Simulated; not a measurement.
A set of 12 reactions (redistribution), with CCSD(T)/CBS values in kJ/mol:

```json
{"reaction": "`[NH2][W]([NH2])(=[S])=[S]` + `CB(O)F` → `[NH2][W]([OH])(=[S])=[S]` + `CB(N)F`", "ΔE": "-2.0"}
{"reaction": "`[NH2][Sc]([NH2])[Cl]` + `[OH][SnH]([Cl])[Br]` → `[NH2][Sc]([NH2])[OH]` + `[Cl][SnH]([Cl])[Br]`", "ΔE": "-5.8"}
{"reaction": "`N[SiH2]N[SiH](N)F` + `OC[SeH]` → `N[SiH](F)[SeH]` + `N[SiH2]NCO`", "ΔE": "25.4"}
{"reaction": "`[AlH2][SiH]([SiH3])CCl` + `BOC` → `[AlH2][SiH2][SiH3]` + `COBCCl`", "ΔE": "1.3"}
{"reaction": "`CSBO` + `OB(O)CF` → `CSB(O)F` + `CB(O)O`", "ΔE": "-247.7"}
{"reaction": "`[OH][Ga]([OH])[O][SiH3]` + `[CH3][Sn][Cl]` → `[OH][Ga]([Cl])[O][SiH3]` + `[CH3][Sn][OH]`", "ΔE": "15.0"}
{"reaction": "`[SiH3][SiH]1[CH2][AlH]1` + `N[CH2][Zn][F]` → `N[CH2][Zn][SiH3]` + `F[SiH]1[CH2][AlH]1`", "ΔE": "-34.7"}
{"reaction": "`[SH][Zr]([Cl])([Cl])[Cl]` + `C[NH][SnH]([F])[Cl]` → `C[NH][Zr]([Cl])([Cl])[Cl]` + `[F][SnH]([SH])[Cl]`", "ΔE": "-44.9"}
{"reaction": "`O[Si](O)(O)[O][Al]([F])[Cl]` + `O[Si](O)(O)[O][Sn]([F])([F])[O][Si](O)(O)O` → `[F][Al]([F])[Cl]` + `O[Si](O)(O)[O][Sn]([F])([O][Si](O)(O)O)[O][Si](O)(O)O`", "ΔE": "-15.5"}
{"reaction": "`[NH2][GaH][BH][SiH3]` + `CN([SiH3])[SiH3]` → `CN([SiH3])B[SiH3]` + `[NH2][GaH][SiH3]`", "ΔE": "-116.9"}
{"reaction": "`CC(C)(C)O[Si]Cl` + `[OH][Ge][Cl]` → `O[Si]Cl` + `CC(C)(C)[O][Ge][Cl]`", "ΔE": "1.8"}
{"reaction": "`CSBO` + `[GeH3][TeH]` → `CSB[TeH]` + `[OH][GeH3]`", "ΔE": "95.9"}
```

Isolated molecules relaxed with PBE0-D4/def2-TZVP; ΔE leaves out vibrations. CCSD(T)/CBS adds triple-zeta CCSD(T) − MP2 to the extrapolated MP2 energy (def2 sets, frozen cores). This one scheme is used for every species. Functionals use def2-TZVPP. B3LYP here is the variant with VWN-RPA as its local correlation; programs differ in this. Elements past krypton have def2 core potentials. For Br, Ga, Ge, Sc, Se, Sn, Te, W, Zr outer-core shells are correlated without core-valence functions, which leaves a few kJ/mol of doubt a bond. Scalar relativity is left out up to krypton. Each species was taken in one conformer, which may not be the lowest. Close contacts that the SMILES don't draw, and that count in the energies: Cl···Al 2.56 Å in `[AlH2][SiH]([SiH3])CCl`; Sn···O 2.39 Å in `O[Si](O)(O)[O][Sn]([F])([F])[O][Si](O)(O)O`.

Q: Give the mean, mean absolute and largest difference (level minus CCSD(T)/CBS, kJ/mol) for: PBE-D4, r2SCAN-D4, PBE0-D4, B3LYP-D4, B2PLYP, PBE, r2SCAN, PBE0, CCSD/def2-TZVPP, CCSD(T)/def2-TZVPP, MP2/def2-QZVPP, SCS-MP2/def2-QZVPP, HF/CBS(def2), MP2/CBS(def2). (Estimate.)

A: The calculation gave: 
```csv
level,mean,mean absolute,largest
PBE-D4,-1.3,4.7,-17.7
r2SCAN-D4,-0.7,3.6,7.4
PBE0-D4,-0.5,3.9,-11.2
B3LYP-D4,-0.5,4.2,7.9
B2PLYP,-0.3,3.6,7.7
PBE,-1.0,6.7,-17.1
r2SCAN,-0.5,4.1,7.5
PBE0,-0.3,6.1,12.4
CCSD/def2-TZVPP,-0.2,2.1,-7.4
CCSD(T)/def2-TZVPP,-0.5,1.9,3.7
MP2/def2-QZVPP,-0.2,2.4,-8.1
SCS-MP2/def2-QZVPP,0.7,1.7,5.1
HF/CBS(def2),3.4,10.4,24.2
MP2/CBS(def2),-0.2,2.4,-8.3
```

The largest T1 diagnostic in the set is 0.022, for `[NH2][W]([OH])(=[S])=[S]` (customary mark 0.02).

CCSD(T)/CBS is a level of theory with its own doubt, and the functionals carry their triple-zeta basis error, so these figures describe this set and don't rank the functionals.

Wall times of runs on species here (4 to 26 atoms): PBE-D4/def2-TZVPP single point (47 runs), 0.4 to 9.5 s each on 2 to 11 threads, plus one NVIDIA H100 GPU for 6 of the runs; B3LYP-D4/def2-TZVPP single point (47 runs), 0.55 to 21 s each on 2 to 11 threads, plus one NVIDIA H100 GPU for 6 of the runs; r2SCAN-D4/def2-TZVPP single point (47 runs), 0.75 to 16 s each on 2 to 11 threads, plus one NVIDIA H100 GPU for 6 of the runs; CCSD(T)/def2-QZVPP single point (7 runs), 9 to 39 s each on 2 to 4 threads, plus one NVIDIA H100 GPU for 4 of the runs; PBE0-D4/def2-TZVP relaxation (47 runs), 2.2 s to 7.9 min each on 2 to 11 threads, plus one NVIDIA H100 GPU for 10 of the runs; PBE0-D4/def2-TZVP vibrational analysis (38 runs), 11 s to 3.8 min each on 2 to 4 threads, plus one NVIDIA H100 GPU for 5 of the runs. They ran on various AMD EPYC, Arm Neoverse and Intel Xeon processors (where recorded). Some hosts and some GPUs were shared with other jobs. The program was a development build.
